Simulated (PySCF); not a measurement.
Compound: C5H9ClSi.
Atom-mapped SMILES: `[Cl:1][Si@@H:2]1[CH2:3][CH:4]=[CH:5][CH2:6][CH2:7]1` (hydrogens: H8 on Si2; H9, H10 on C3; H11 on C4; H12 on C5; H13, H14 on C6; H15, H16 on C7)

Geometry (GFN2-xTB, Å), atoms numbered from 1 in this order:
```xyz
16
C5H9ClSi angstrom
Cl    -0.9241   -3.2552    0.0831
Si    -0.3451   -1.3918    0.6364
C     -1.6482   -0.1017    0.1390
C     -1.0454    1.2193   -0.2334
C      0.2368    1.5335   -0.3249
C      1.4271    0.6579   -0.0670
C      1.1853   -0.8286   -0.3277
H     -0.1015   -1.4128    2.0819
H     -2.2376   -0.4581   -0.7121
H     -2.3711    0.0695    0.9405
H     -1.7753    1.9895   -0.4554
H      0.4909    2.5505   -0.5973
H      1.7368    0.7964    0.9746
H      2.2538    1.0092   -0.6908
H      1.0290   -0.9787   -1.3983
H      2.0811   -1.3898   -0.0599
```

Method used: TDDFT B3LYP/def2-SVPD, vertical, gas phase, core orbitals frozen in the response in PySCF 2.14.0, density-fitted response routines.

Transition dipole moments from the ground state, in atomic units and in the frame of the coordinates above (overall signs are arbitrary), for the states with f of 0.002 or more among the lowest 7:

| state | E (hartree) | μx | μy | μz |
| --- | --- | --- | --- | --- |
| S1 | 0.2270 | -0.237 | -0.034 | 0.169 |
| S2 | 0.2462 | 0.575 | 0.203 | -0.005 |
| S3 | 0.2482 | -0.042 | 0.126 | 0.027 |
| S4 | 0.2519 | -0.434 | -0.086 | 0.025 |
| S5 | 0.2603 | -0.118 | -0.037 | 0.041 |
| S6 | 0.2648 | -0.194 | -0.079 | -0.102 |
| S7 | 0.2674 | -0.305 | -0.232 | 0.136 |

(1) Work out the oscillator strengths.

(2) Which bond between heavy atoms lies closest to the direction of the S2 transition dipole?

(3) What angle do the transition dipoles of S1 and S7 make?

(4) What peak molar absorption coefficient would the strongest computed level give as a lone Gaussian band 0.5 eV wide at half height?

Answers

(1) f = (2/3) ΔE |μ|² with ΔE in hartree (27.2114 eV).

| state | \|μ\|² (au) | \|μ\| (D) | f |
| --- | --- | --- | --- |
| S1 | 0.086 | 0.75 | 0.013 |
| S2 | 0.372 | 1.55 | 0.061 |
| S3 | 0.018 | 0.35 | 0.003 |
| S4 | 0.197 | 1.13 | 0.033 |
| S5 | 0.017 | 0.33 | 0.003 |
| S6 | 0.054 | 0.59 | 0.010 |
| S7 | 0.165 | 1.03 | 0.029 |

(2) C4–C5, at 7° from it; next Si2–C7 at 30°.

(3) |cos θ| = |μa·μb| / (|μa| |μb|) = 0.87, so θ ≈ 30° (taken between 0 and 90°, since the signs are arbitrary).

(4) ε(max) = 2.175×10⁸ f / FWHM, with the width in cm⁻¹. S2: 2.175×10⁸ × 0.0610 / 4033 ≈ 3300 L mol⁻¹ cm⁻¹.

Time: 86 s of wall time; peak memory 0.90 GiB. Hardware: an Intel Xeon at 2.50 GHz with one thread, no GPU, shared host with 64 logical CPUs at a one-minute load of 63.

One conformer stands for the species.
